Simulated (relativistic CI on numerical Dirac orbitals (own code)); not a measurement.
Calculated levels, Hg XVI

These numbers are calculated, not measured: Dirac-Coulomb-Breit CI, orbitals from a KLI potential per configuration, QED by a radiative potential, unscaled Slater integrals (own radial code, finite nucleus).

Configurations in the expansion (outside the closed core [Kr] 4d10): 4f¹⁴5s²5p³, 4f¹⁴5s5p⁴, 4f¹⁴5s²5p²5d, 4f¹³5s²5p⁴, 4f¹⁴5s5p³5d, 4f¹⁴5s²5p²5f, 4f¹⁴5s²5p²5g, 4f¹⁴5s5p³5f, 4f¹⁴5s²5p²6s, 4f¹³5s²5p³5d, 4f¹⁴5p⁴5d, 4f¹⁴5s²5p²6p, 4f¹⁴5s5p²5d², 4f¹⁴5s5p³5g, 4f¹⁴5s²5p5d5f, 4f¹⁴5p⁴6s, 4f¹³5s²5p³6s, 4f¹⁴5s²5p²6d, 4f¹⁴5s5p³6s, 4f¹⁴5s5p²5d6s, 4f¹⁴5p⁵, 4f¹³5p⁶, 4f¹⁴5s²5p5d², 4f¹⁴5s²5d³, 4f¹⁴5s5p5d³, 4f¹⁴5s²5d²5f, 4f¹⁴5s²5d²5g, 4f¹⁴5p³5d², 4f¹⁴5p²5d³, 4f¹³5p⁴5d², 4f¹⁴5p²5d²5f, 4f¹⁴5p²5d²5g, 4f¹⁴5s²5p5f², 4f¹⁴5s²5d5f², 4f¹⁴5s5p5d5f², 4f¹⁴5s²5f³, 4f¹⁴5s²5f²5g, 4f¹⁴5s²5p5d6s, 4f¹⁴5s²5d²6s, 4f¹⁴5s5p5d²6s, 4f¹⁴5s²5d5f6s, 4f¹⁴5s²5d5g6s, 4f¹⁴5s²5p6s², 4f¹⁴5s²5d6s², 4f¹⁴5s5p5d6s², 4f¹⁴5s²5f6s², 4f¹⁴5s²5g6s². Double excitations out of closed p, d and f shells are left out; levels of such configurations are missing from the list, as are those of other unlisted configurations, and high levels can miss mixing partners. Some configurations lack a partner that the ground configuration has and come out too high, among them 4f¹³5s²5p³5d, 4f¹³5s²5p³6s, 4f¹⁴5s5p³5f, 4f¹⁴5s²5p²6p, 4f¹⁴5s5p³5g.

The lowest level is 4f¹⁴5s²5p³ ²P°3/2, with 43 % of that term; Hund's rules for 4f¹⁴5s²5p³ give ⁴S° with J = 3/2, of which the calculation keeps J, while another term leads.

```csv
No.,Configuration,Term,J,E (cm⁻¹),%,Next component (%)
1,4f¹⁴5s²5p³,²P°,3/2,0,43,31 ⁴S°
2,4f¹⁴5s²5p³,⁴S°,3/2,165890,52,46 ²D°
3,4f¹⁴5s²5p³,²D°,5/2,186275,98,1 4f¹⁴5s5p³5d ²D°
4,4f¹⁴5s²5p³,²P°,1/2,212712,98,1 4f¹⁴5s²5p5d² ²P°
5,4f¹⁴5s²5p³,²P°,3/2,382067,54,28 ²D°
6,5s5p⁴(3P),⁴P,5/2,491339,69,18 ²D
7,5p²(3P)5d,⁴F,3/2,512046,28,28 ²D
8,4f¹³5p⁴(3P),⁴G°,11/2,533099,76,24 ²H°
9,4f¹³5p⁴(1D),²G°,9/2,533963,49,38 ⁴F°
10,4f¹³5p⁴(3P),²D°,3/2,536471,65,18 ²P°
11,4f¹³5p⁴(1D),²F°,7/2,536768,44,29 ⁴D°
12,4f¹³5p⁴(3P),²D°,5/2,543181,45,28 ⁴D°
13,5s5p⁴(1S),²S,1/2,554408,48,40 ⁴P
14,4f¹³5p⁴(1D),²F°,5/2,565403,34,21 ⁴D°
15,4f¹³5p⁴(3P),⁴D°,3/2,569020,54,25 ²D°
16,4f¹³5p⁴(3P),⁴D°,1/2,569449,79,21 ²P°
17,5s5p⁴(1D),²D,3/2,569504,25,24 ⁴P
18,4f¹³5p⁴(3P),²F°,7/2,570652,61,20 ⁴G°
19,4f¹³5p⁴(3P),²G°,9/2,572794,42,31 ⁴G°
20,4f¹³5p⁴(3P),⁴F°,7/2,578099,40,30 ²G°
21,5p²(3P)5d,⁴F,5/2,581137,25,25 ⁴D
22,4f¹³5p⁴(1S),²F°,5/2,609325,66,23 ⁴F°
23,5s5p⁴(3P),⁴P,3/2,666995,47,20 ²D
24,5p²(3P)5d,⁴F,5/2,682988,34,26 ²F
25,5p²(3P)5d,²P,3/2,683436,37,29 ⁴F
26,5p²(3P)5d,⁴D,1/2,683847,67,18 ²P
27,5p²(3P)5d,²F,5/2,698498,34,33 4f¹⁴5s5p⁴ ²D
28,5p²(1D)5d,²G,7/2,704739,37,34 ⁴F
29,5p²(3P)5d,⁴D,7/2,717459,49,31 ⁴F
30,4f¹³5p⁴(3P),⁴D°,7/2,720228,52,31 ²G°
31,4f¹³5p⁴(3P),⁴G°,9/2,725048,45,36 ⁴F°
32,4f¹³5p⁴(3P),²D°,5/2,730003,46,21 ²F°
33,4f¹³5p⁴(1D),²F°,7/2,738115,60,27 ²G°
34,5s5p⁴(3P),²P,1/2,738187,29,19 4f¹⁴5s²5p²5d ²P
35,5p²(1D)5d,²G,9/2,738355,54,45 ⁴F
36,4f¹³5p⁴(1D),²G°,9/2,739311,71,24 ⁴F°
37,5p²(3P)5d,⁴P,5/2,748271,37,20 ²F
38,4f¹³5p⁴(1D),²H°,11/2,748466,76,24 ⁴G°
39,5p²(3P)5d,⁴D,3/2,749255,30,21 4f¹⁴5s5p⁴ ²D
40,4f¹³5p⁴(3P),⁴G°,5/2,750774,38,24 ²D°
41,4f¹³5p⁴(3P),²F°,5/2,752617,46,39 ²D°
42,5p²(1D)5d,²D,3/2,756144,29,24 ²P
43,4f¹³5p⁴(3P),⁴G°,7/2,756681,48,32 ²G°
44,4f¹³5p⁴(3P),⁴F°,3/2,760891,44,36 ²D°
45,4f¹³5p⁴(1D),²P°,3/2,762339,51,24 ⁴F°
```

Energies count from the lowest computed level; ° marks odd parity. Percentages are summed over parent terms; the parents shown are those of the largest component, closed shells are left out there.

The mean weight of the leading LS term, summed over parents, in these 45 levels is 50 %, and that of the leading jj configuration (from the same eigenvectors) 85 %, so jj coupling describes them better and the LS labels are nominal.

At this charge transitions that keep the count of f electrons are usually good to a few per cent. Levels and lines within the n = 5 or 6 shells can be off by up to 10 % or somewhat more, and those that change n by about 2 %, since core polarisation is missing. Levels that differ in their count of f electrons can be misplaced by several ten thousand cm⁻¹, since the correlation energy of f electrons is missing or only estimated; rates across such gaps can be off by orders of magnitude.

LS names give the leading component of a level, which can be under half, so a name can repeat, a term be missing and a line seem to break the LS rules.

Time and hardware: the calculation behind this took 8.5 s on one thread of Intel Xeon 6975P-C (Granite Rapids). The host was shared with other jobs.
